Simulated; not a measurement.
One start relaxed at several levels (unnamed code in def2-TZVP; PBE unrestricted, r2SCAN unrestricted, B3LYP (VWN5) unrestricted, PBE0 unrestricted): trigermane, multiplicity 1.

```xyz
11

Ge     1.9241     0.7222     0.0024
Ge     0.1671    -0.9061    -0.1179
Ge    -2.0378    -0.0294     0.0804
H      3.2996     0.1747    -0.1242
H      1.8046     1.7725    -1.0408
H      1.9436     1.4671     1.2876
H      0.4162    -2.0201     0.9050
H      0.2779    -1.6540    -1.4236
H     -2.4186     0.8185    -1.0522
H     -2.2642     0.7773     1.3415
H     -3.1125    -1.1228     0.1419
```
Charge 0, spin multiplicity 1.

Bonds are judged by distance (1.2 times the sum of covalent radii, 1.32 for bridging hydrogen, 1.5 where pieces are held stiffly; atoms across a flat four-ring of two O, N, S or halogen bridges, and doubly bridged s-block atoms, are not joined).

```json
[
 {"level": "PBE", "first stationary point": "minimum", "lowering from it (kcal/mol)": "0.0", "final structure": "same bonds", "point group": "C2v", "Ge–Ge bonds (Å)": "2.439", "Ge–H bonds (Å)": "1.548 to 1.552", "lowest mode (cm⁻¹)": "61", "rough cost (core-s, shared machine)": "600"},
 {"level": "r2SCAN", "first stationary point": "minimum", "lowering from it (kcal/mol)": "0.0", "final structure": "same bonds", "point group": "C2v", "Ge–Ge bonds (Å)": "2.417", "Ge–H bonds (Å)": "1.534 to 1.538", "lowest mode (cm⁻¹)": "62", "rough cost (core-s, shared machine)": "1000"},
 {"level": "B3LYP (VWN5)", "first stationary point": "minimum", "lowering from it (kcal/mol)": "0.0", "final structure": "same bonds", "point group": "C2v", "Ge–Ge bonds (Å)": "2.447", "Ge–H bonds (Å)": "1.540 to 1.544", "lowest mode (cm⁻¹)": "64", "rough cost (core-s, shared machine)": "1000"},
 {"level": "PBE0", "first stationary point": "minimum", "lowering from it (kcal/mol)": "0.0", "final structure": "same bonds", "point group": "C2v", "Ge–Ge bonds (Å)": "___", "Ge–H bonds (Å)": "___", "lowest mode (cm⁻¹)": "63", "rough cost (core-s, shared machine)": "800"}
]
```

Estimate the withheld PBE0 entries.


- PBE0, Ge–Ge bonds (Å): 2.425
- PBE0, Ge–H bonds (Å): 1.538 to 1.541

No other multiplicity that converged ends lower. At the end point <S²> = 0.00.
